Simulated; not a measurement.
Reactions of `CO[SiH2]CF`.

Isolated molecules relaxed with PBE0-D4/def2-TZVP; ΔE leaves out vibrations. CCSD(T)/CBS adds triple-zeta CCSD(T) − MP2 to the extrapolated MP2 energy (def2 sets, frozen cores). This one scheme is used for every species. def2 core potentials past Kr. For Ga, Ge, Se, Sn outer-core shells are correlated without core-valence functions, which leaves a few kJ/mol of doubt a bond. Scalar relativity is left out up to krypton. Each species was taken in one conformer, which may not be the lowest.

```
                                                                       reaction  CCSD(T)/CBS(def2) (kcal/mol)
                                          `CO[SiH2]CF` + H₂ → `CO[SiH3]` + `CF`                             ?
                                       `CO[SiH2]CF` + NH₃ → `N[SiH2]CF` + CH₃OH                          11.1
                     `CO[SiH2]CF` + `[NH2][GeH3]` → `CO[SiH2][NH][GeH3]` + `CF`                         -22.8
                                    `CO[SiH2]CF` + `OCS` → `FCOCS` + `CO[SiH3]`                           4.3
              `CO[SiH2]CF` + `F[SiH2][SiH2]S` → `FC[SiH2][SiH2]F` + `CO[SiH2]S`                          -0.3
                `CO[SiH2]CF` + `C#[C][SnH2][F]` → `FC[SiH2][SnH2][F]` + `C#COC`                             ?
                               `CO[SiH2]CF` + `C[SeH]` → `CO[SiH2][Se]C` + `CF`                         -21.5
         `CO[SiH2]CF` + `[OH][Al]([F])[SH]` → `FC[SiH2]S` + `C[O][Al]([OH])[F]`                           3.6
`CO[SiH2]CF` + `[CH3][Ga]([NH2])[CH2]F` → `FC[SiH2]CF` + `C[O][Ga]([CH3])[NH2]`                             ?
```

Task: Fill in the missing values. (Estimate.)

Result: Computed: `CO[SiH2]CF` + H₂ → `CO[SiH3]` + `CF`: -8.3 kcal/mol; `CO[SiH2]CF` + `C#[C][SnH2][F]` → `FC[SiH2][SnH2][F]` + `C#COC`: +41.5 kcal/mol; `CO[SiH2]CF` + `[CH3][Ga]([NH2])[CH2]F` → `FC[SiH2]CF` + `C[O][Ga]([CH3])[NH2]`: +6.2 kcal/mol.

Largest T1 diagnostic: 0.014, for `C#[C][SnH2][F]`.

Wall times of runs on species here (2 to 14 atoms): PBE0-D4/def2-TZVP relaxation (25 runs), 0.15 s to 2.6 min each on 2 to 4 threads, plus one NVIDIA H100 GPU for 5 of the runs; PBE0-D4/def2-TZVP vibrational analysis (18 runs), 0.15 s to 4 min each on 2 to 4 threads, plus one NVIDIA H100 GPU for 2 of the runs. They ran on various AMD EPYC, Arm Neoverse and Intel Xeon processors (where recorded). Some hosts and some GPUs were shared, and the program was a development build.
